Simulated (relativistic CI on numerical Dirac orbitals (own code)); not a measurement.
# Forbidden transitions in Ts¹⁴⁺

Method of calculation: Dirac-Coulomb-Breit CI, separate exchange-only KLI orbitals for each configuration, model QED, unscaled Slater integrals (own radial code, finite nucleus).

Configurations in the expansion (outside the closed core [Xe] 4f14 5d10 5f14 6s2): 6p⁶6d³, 6p⁶6d²7s, 6p⁶6d²6f, 6p⁵6d⁴, 6p⁶6d²7p, 6p⁶6d7s7p, 6p⁶6d6f7s, 6p⁶6d²5g, 6p⁶6d²6g, 6p⁶6d²7d, 6p⁶6d7s², 6p⁶6f7s², 6p⁶7s²7p, 6p⁶5g7s², 6p⁶6g7s², 6p⁶6d6f², 6p⁶6f²7s, 6p⁶6f³, 6p⁶6f²7p, 6p⁶5g6f², 6p⁶6f²6g, 6p⁶6d5g², 6p⁶5g²7s, 6p⁶5g²6f, 6p⁶5g²7p, 6p⁶5g³, 6p⁶5g²6g, 6p⁶6d5g7s, 6p⁶5g6f7s, 6p⁶5g7s7p, 6p⁶5g6g7s, 6p⁶6d7p², 6p⁶7s7p², 6p⁶6f7p², 6p⁶7p³, 6p⁶5g7p², 6p⁶6g7p². Double excitations out of closed p, d and f shells are left out; levels of such configurations are missing from the list, as are those of other unlisted configurations, and high levels can miss mixing partners. These lack a partner that the ground configuration has and come out too high: 6p⁶6d²7d.

| λ vac (Å) | Lower | Upper | Type | A (s⁻¹) | E lower (eV) | E upper (eV) |
| --- | --- | --- | --- | --- | --- | --- |
| 368.42 | 6p⁶6d³ ⁴F3/2 [1] | 6p⁶6d²7s ⁴F3/2 [20] | E2 | 4.03e+04 | 0.0000 | 33.6534 |
| 464.36 | 6p⁶6d³ ⁴F5/2 [2] | 6p⁶6d²7s ⁴F3/2 [20] | E2 | 2.46e+04 | 6.9531 | 33.6534 |
| 479.90 | 6p⁶6d³ ⁴P3/2 [3] | 6p⁶6d²7s ⁴F3/2 [20] | E2 | 1.75e+04 | 7.8181 | 33.6534 |
| 494.26 | 6p⁶6d³ ²G7/2 [4] | 6p⁶6d²7s ⁴F3/2 [20] | E2 | 1.04e+04 | 8.5685 | 33.6534 |
| 494.57 | 6p⁶6d³ ⁴P1/2 [5] | 6p⁶6d²7s ⁴F3/2 [20] | E2 | 7.94e+03 | 8.5844 | 33.6534 |
| 856.96 | 6p⁶6d³ ⁴F5/2 [2] | 6p⁶6d³ ²D3/2 [16] | M1 | 1.19e+03 | 6.9531 | 21.4211 |
| 994.52 | 6p⁶6d³ ⁴F7/2 [8] | 6p⁶6d³ ²D5/2 [19] | M1 | 2.05e+03 | 15.3425 | 27.8092 |
| 1108.1 | 6p⁶6d³ ⁴P3/2 [10] | 6p⁶6d³ ²D5/2 [19] | M1 | 3.97e+03 | 16.6206 | 27.8092 |
| 1199.6 | 6p⁶6d³ ²D5/2 [12] | 6p⁶6d³ ²D5/2 [19] | M1 | 3.48e+03 | 17.4740 | 27.8092 |
| 1207.1 | 6p⁶6d³ ²G7/2 [4] | 6p⁶6d³ ²F7/2 [15] | M1 | 1.03e+03 | 8.5685 | 18.8398 |
| 1226.5 | 6p⁶6d³ ²H9/2 [6] | 6p⁶6d³ ²F7/2 [15] | M1 | 9.31e+02 | 8.7308 | 18.8398 |
| 1239.4 | 6p⁶6d³ ²G7/2 [4] | 6p⁶6d³ ²D5/2 [14] | M1 | 1.65e+03 | 8.5685 | 18.5725 |
| 1282.5 | 6p⁶6d³ ⁴F5/2 [2] | 6p⁶6d³ ⁴P3/2 [10] | M1 | 2.75e+03 | 6.9531 | 16.6206 |
| 1284.0 | 6p⁶6d³ ⁴P3/2 [3] | 6p⁶6d³ ²D5/2 [12] | M1 | 3.46e+03 | 7.8181 | 17.4740 |
| 1290.7 | 6p⁶6d³ ⁴P3/2 [10] | 6p⁶6d³ ²D3/2 [18] | M1 | 3.77e+03 | 16.6206 | 26.2263 |
| 1316.6 | 6p⁶6d³ ⁴P5/2 [7] | 6p⁶6d³ ²D3/2 [16] | M1 | 3.27e+03 | 12.0039 | 21.4211 |
| 1328.0 | 6p⁶6d³ ²P1/2 [11] | 6p⁶6d³ ²D3/2 [18] | M1 | 2.46e+03 | 16.8901 | 26.2263 |
| 1342.3 | 6p⁶6d³ ²D5/2 [14] | 6p⁶6d³ ²D5/2 [19] | M1 | 2.02e+03 | 18.5725 | 27.8092 |
| 1373.2 | 6p⁶6d³ ⁴F7/2 [8] | 6p⁶6d³ ²G9/2 [17] | M1 | 5.73e+03 | 15.3425 | 24.3711 |
| 1384.5 | 6p⁶6d³ ²H9/2 [6] | 6p⁶6d³ ²H11/2 [13] | M1 | 2.02e+03 | 8.7308 | 17.6862 |
| 1408.5 | 6p⁶6d³ ⁴P3/2 [3] | 6p⁶6d³ ⁴P3/2 [10] | M1 | 6.10e+03 | 7.8181 | 16.6206 |
| 1416.6 | 6p⁶6d³ ²D5/2 [12] | 6p⁶6d³ ²D3/2 [18] | M1 | 3.30e+03 | 17.4740 | 26.2263 |
| 1477.9 | 6p⁶6d³ ⁴F5/2 [2] | 6p⁶6d³ ⁴F7/2 [8] | M1 | 6.76e+03 | 6.9531 | 15.3425 |
| 1492.8 | 6p⁶6d³ ⁴P1/2 [5] | 6p⁶6d³ ²P1/2 [11] | M1 | 5.88e+03 | 8.5844 | 16.8901 |
| 1499.9 | 6p⁶6d³ ⁴F9/2 [9] | 6p⁶6d³ ²G9/2 [17] | M1 | 3.99e+03 | 16.1048 | 24.3711 |
| 1585.9 | 6p⁶6d³ ⁴F3/2 [1] | 6p⁶6d³ ⁴P3/2 [3] | M1 | 3.45e+03 | 0.0000 | 7.8181 |
| 1645.2 | 6p⁶6d³ ²G7/2 [4] | 6p⁶6d³ ⁴F9/2 [9] | M1 | 1.81e+03 | 8.5685 | 16.1048 |
| 1681.4 | 6p⁶6d³ ²H9/2 [6] | 6p⁶6d³ ⁴F9/2 [9] | M1 | 2.96e+03 | 8.7308 | 16.1048 |
| 1783.1 | 6p⁶6d³ ⁴F3/2 [1] | 6p⁶6d³ ⁴F5/2 [2] | M1 | 4.33e+03 | 0.0000 | 6.9531 |
| 1830.3 | 6p⁶6d³ ²G7/2 [4] | 6p⁶6d³ ⁴F7/2 [8] | M1 | 1.52e+03 | 8.5685 | 15.3425 |

Terms are leading LS components. Brackets give the number of a level in order of energy, since labels repeat. The list gives strong lines, with weight on those to low levels, among the lowest 200 of 2298 levels, so that lines to higher ones, which can be the strongest, are missing. Levels whose partners in the same complex of configurations lie outside the list can be far off, and so can their lines. Rates are taken at the computed energies, electric ones in the length gauge.

At this charge energies of transitions that change n are usually good to better than 1 %, and those within a shell (Δn = 0) to a few per cent. Terms inside the open d or f shell come out 10 to 20 % too wide with unscaled integrals. Levels and lines within the n = 5 or 6 shells can be off by up to 10 % or somewhat more, and those that change n by about 2 %, since core polarisation is missing.

(1) From the table, what is the radiative lifetime of 6p⁶6d²7s ⁴F3/2?

Answers

(1) The listed rates from this level add up to about 1.01e+05 s⁻¹, 99 % of its decay; with all channels τ = 9.84e-06 s.

LS names give the leading component of a level, which can be under half, so a name can repeat, a term be missing and a line seem to break the LS rules.

Timing: the calculation behind this took 8.6 s of wall time on one thread of Arm Neoverse N1. The host was shared with other jobs, which can slow a run.
